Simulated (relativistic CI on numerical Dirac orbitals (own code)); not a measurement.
## Electric-dipole transitions in At²⁸⁺

Calculated at this level of theory: Dirac-Coulomb-Breit CI, KLI orbitals optimised for each configuration, a model potential for QED, unscaled Slater integrals (own radial code, finite nucleus).

Configuration list (outside the closed core [Ar] 3d10): 4s2 4p6 4d10 4f11, 4s2 4p6 4d10 4f10 5s, 4s2 4p6 4d10 4f9 5s2, 4s2 4p6 4d9 4f12, 4s2 4p6 4d10 4f10 5p, 4s2 4p6 4d10 4f9 5s 5p, 4s2 4p6 4d8 4f13, 4s2 4p6 4d10 4f9 5p2, 4s2 4p6 4d10 4f10 5d, 4s2 4p5 4d10 4f12, 4s2 4p6 4d9 4f10 5s2, 4s2 4p6 4d9 4f11 5s, 4s2 4p6 4d10 4f10 6s, 4s 4p6 4d10 4f12, 4s2 4p4 4d10 4f13, 4s2 4p5 4d9 4f13, 4p6 4d10 4f13, 4s 4p6 4d9 4f13, 4s 4p6 4d10 4f11 5s, 4s 4p5 4d10 4f13. Levels of other configurations are missing.

```tsv
λ vac (nm)	Lower	Upper	A (s⁻¹)	log gf	S velocity/length
21.415	4s2 4p6 4d10 4f10 5s 6I_17/2 [42]	4s2 4p6 4d10 4f10 5p 4K°_17/2 [250]	1.23e+10	0.18	0.74
21.650	4s2 4p6 4d10 4f10 5s 4G_11/2 [44]	4s2 4p6 4d10 4f10 5p 4G°_11/2 [253]	1.20e+10	0.00	0.75
21.673	4s2 4p6 4d10 4f10 5s 4M_21/2 [78]	4s2 4p6 4d10 4f10 5p 2N°_21/2 [291]	1.01e+10	0.19	0.81
21.673	4s2 4p6 4d10 4f10 5s 4K_17/2 [54]	4s2 4p6 4d10 4f10 5p 4K°_17/2 [266]	1.09e+10	0.14	0.77
21.681	4s2 4p6 4d10 4f10 5s 4L_19/2 [67]	4s2 4p6 4d10 4f10 5p 2M°_19/2 [279]	1.03e+10	0.16	0.79
21.709	4s2 4p6 4d10 4f10 5s 6I_15/2 [45]	4s2 4p6 4d10 4f10 5p 4K°_15/2 [255]	1.08e+10	0.09	0.74
21.717	4s2 4p6 4d10 4f10 5s 6I_13/2 [46]	4s2 4p6 4d10 4f10 5p 4G°_11/2 [256]	1.21e+10	0.01	0.65
21.792	4s2 4p6 4d10 4f10 5s 4M_21/2 [78]	4s2 4p6 4d10 4f10 5p 4L°_19/2 [287]	1.99e+10	0.45	0.54
21.807	4s2 4p6 4d10 4f10 5s 2N_21/2 [158]	4s2 4p6 4d10 4f10 5p 2M°_19/2 [368]	2.09e+10	0.47	0.53
21.828	4s2 4p6 4d10 4f10 5s 4L_19/2 [67]	4s2 4p6 4d10 4f10 5p 4K°_17/2 [277]	1.92e+10	0.39	0.57
21.837	4s2 4p6 4d10 4f10 5s 4M_19/2 [122]	4s2 4p6 4d10 4f10 5p 4L°_17/2 [333]	1.88e+10	0.38	0.55
21.878	4s2 4p6 4d10 4f10 5s 6I_17/2 [42]	4s2 4p6 4d10 4f10 5p 6H°_15/2 [247]	1.98e+10	0.36	0.62
21.896	4s2 4p6 4d10 4f10 5s 4K_17/2 [54]	4s2 4p6 4d10 4f10 5p 4I°_15/2 [263]	1.87e+10	0.33	0.60
21.913	4s2 4p6 4d10 4f10 5s 6F_9/2 [52]	4s2 4p6 4d10 4f10 5p 4D°_7/2 [260]	2.01e+10	0.06	0.67
21.953	4s2 4p6 4d10 4f10 5s 2L_17/2 [93]	4s2 4p6 4d10 4f10 5p 2K°_15/2 [301]	1.64e+10	0.28	0.58
21.964	4s2 4p6 4d10 4f10 5s 4I_15/2 [74]	4s2 4p6 4d10 4f10 5p 4I°_13/2 [283]	1.76e+10	0.25	0.61
21.965	4s2 4p6 4d10 4f10 5s 4G_11/2 [44]	4s2 4p6 4d10 4f10 5p 4F°_9/2 [251]	2.02e+10	0.16	0.66
21.977	4s2 4p6 4d10 4f10 5s 6I_11/2 [50]	4s2 4p6 4d10 4f10 5p 4I°_13/2 [258]	1.47e+10	0.17	0.89
21.978	4s2 4p6 4d10 4f10 5s 4K_13/2 [76]	4s2 4p6 4d10 4f10 5p 4L°_15/2 [285]	1.71e+10	0.30	0.92
21.998	4s2 4p6 4d10 4f10 5s 2L_15/2 [96]	4s2 4p6 4d10 4f10 5p 2M°_17/2 [303]	1.72e+10	0.35	0.93
22.006	4s2 4p6 4d10 4f10 5s 6I_15/2 [45]	4s2 4p6 4d10 4f10 5p 6H°_13/2 [252]	1.72e+10	0.24	0.63
22.010	4s2 4p6 4d10 4f10 5s 2K_15/2 [107]	4s2 4p6 4d10 4f10 5p 4N°_17/2 [316]	1.51e+10	0.30	0.92
22.017	4s2 4p6 4d10 4f10 5s 2N_19/2 [160]	4s2 4p6 4d10 4f10 5p 2O°_21/2 [366]	2.08e+10	0.52	0.95
22.043	4s2 4p6 4d10 4f10 5s 4M_17/2 [125]	4s2 4p6 4d10 4f10 5p 4N°_19/2 [331]	1.88e+10	0.44	0.94
22.102	4s2 4p6 4d10 4f10 5s 4I_15/2 [58]	4s2 4p6 4d10 4f10 5p 4K°_17/2 [266]	1.68e+10	0.35	0.93
22.158	4s2 4p6 4d10 4f10 5s 2L_17/2 [72]	4s2 4p6 4d10 4f10 5p 2M°_19/2 [279]	1.74e+10	0.41	0.94
22.169	4s2 4p6 4d10 4f10 5s 2M_19/2 [85]	4s2 4p6 4d10 4f10 5p 2N°_21/2 [291]	1.90e+10	0.49	0.95
22.175	4s2 4p6 4d10 4f10 5s 2G_9/2 [47]	4s2 4p6 4d10 4f10 5p 4G°_11/2 [253]	1.59e+10	0.15	0.86
22.266	4s2 4p6 4d10 4f10 5s 4I_15/2 [43]	4s2 4p6 4d10 4f10 5p 4K°_17/2 [250]	1.62e+10	0.33	0.93
22.767	4s2 4p6 4d10 4f10 5s 4I_15/2 [43]	4s2 4p6 4d10 4f10 5p 6H°_15/2 [247]	6.96e+09	-0.06	0.75
```

Terms are leading LS components. Brackets give the number of a level in order of energy, since labels repeat. The list gives strong lines, with weight on those to low levels, among the lowest 400 of 9793 levels, so that lines to higher ones, which can be the strongest, are missing. Levels whose partners in the same complex of configurations lie outside the list can be far off, and so can their lines. Rates are taken at the computed energies, electric ones in the length gauge. A velocity-to-length ratio far from 1 marks an uncertain rate.

At this charge energies of transitions that change n are usually good to better than 1 %, and those within a shell (Δn = 0) to a few per cent. Terms inside the open d or f shell come out 10 to 20 % too wide with unscaled integrals.

LS names give the leading component of a level, which can be under half, so a name can repeat, a term be missing and a line seem to break the LS rules.

Timing: the run behind this needed 16 s on one thread (processor not recorded).
